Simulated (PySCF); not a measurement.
This PySCF input asks for the NMR shieldings of `O[B](O)[GeH2][C](F)(F)F`, CH4BF3GeO2; the geometry comes from PBE0-D3(BJ)/def2-SVP.

```python
import basis_set_exchange as bse
import numpy as np
from pyscf import gto, scf
from pyscf.prop import nmr

atoms = """
O     1.199312    1.556102    0.417294
B     1.385958    0.371314   -0.211877
O     2.530694    0.132401   -0.886819
Ge   -0.067750   -1.111866   -0.138957
C    -1.762751   -0.096077    0.211513
F    -2.786352   -0.825004    0.653581
F    -2.179725    0.569324   -0.873039
F    -1.525725    0.853086    1.166786
H     0.343794    1.634069    0.857317
H     3.135281    0.885778   -0.841909
H    -0.302915   -1.925131   -1.418969
H     0.069022   -2.072065    1.055383
"""
names = dict.fromkeys(["O", "B", "Ge", "C", "F", "H"], "pcSseg-1")
basis = {el: gto.basis.parse(bse.get_basis(n, elements=[el], fmt="nwchem")) for el, n in names.items()}
mol = gto.M(atom=atoms, basis=basis, charge=0, verbose=0)
mf = scf.RHF(mol)
mf.conv_tol = 1e-9
mf.kernel()

calc = nmr.RHF(mf)   # GIAO
C = mf.mo_coeff
Co = C[:, mf.mo_occ > 0]
resp = mf.gen_response(singlet=True, hermi=2)
def vind(x):   # induced exchange potential for any number of trial vectors
    d = np.einsum("pi,xij,qj->xpq", C, 2 * x.reshape(-1, C.shape[1], Co.shape[1]), Co, optimize=True)
    return np.einsum("xpq,pi,qj->xij", resp(d - d.transpose(0, 2, 1)), C, Co, optimize=True).ravel()
mo1, _ = nmr.rhf.solve_mo1(calc, with_cphf=vind)
sigma = calc.kernel(mo1)
for i, s in enumerate(sigma):   # ppm
    print("%2d %-2s %9.2f" % (i, mol.atom_pure_symbol(i), np.trace(s) / 3))
```

Problem. What does it print?

Solution. 
```
 0 O     191.85
 1 B      81.46
 2 O     216.03
 3 Ge   1702.60
 4 C      68.97
 5 F     285.20
 6 F     287.79
 7 F     289.75
 8 H      25.65
 9 H      27.12
10 H      27.73
11 H      27.75
```

These numbers come from an equivalent density-fitted implementation of the same equations, which agrees with the script to about 0.01 ppm for H and up to a few tenths of a ppm for heavy atoms, so last digits may differ.

Problem. Turn these shieldings into chemical shifts. Scale: 17O (333.31 ppm) vs H2O; 11B (115.29 ppm) vs BF3·OEt2; GeMe4 for 73Ge (1497.88 ppm); TMS for 13C (190.85 ppm), 1H (31.69 ppm); CFCl3 for 19F (246.35 ppm) (reference shieldings calculated alike).

Solution. Averaging equivalent atoms: O 0/2: 129.4; B 1: 33.8; Ge 3: -205; C 4: 121.9; F 5/6/7: -41.2; H 8/9: 5.30; H 10/11: 3.95 ppm. Unscaled 19F shifts against computed CFCl3 carry errors that often reach 10 to 50 ppm. Experimental scales use liquid or dissolved standards, which lie at an offset from isolated H2O (liquid H2O: subtract about 36 ppm).

Relativistic effects, spin–orbit coupling among them, are left out; they matter for Ge and for the light atoms bonded to it.

Size and cost of the density-fitted run: 180 basis functions, 31 s wall time on 1 thread of an Intel Xeon, shared host; peak memory 0.8 GiB.
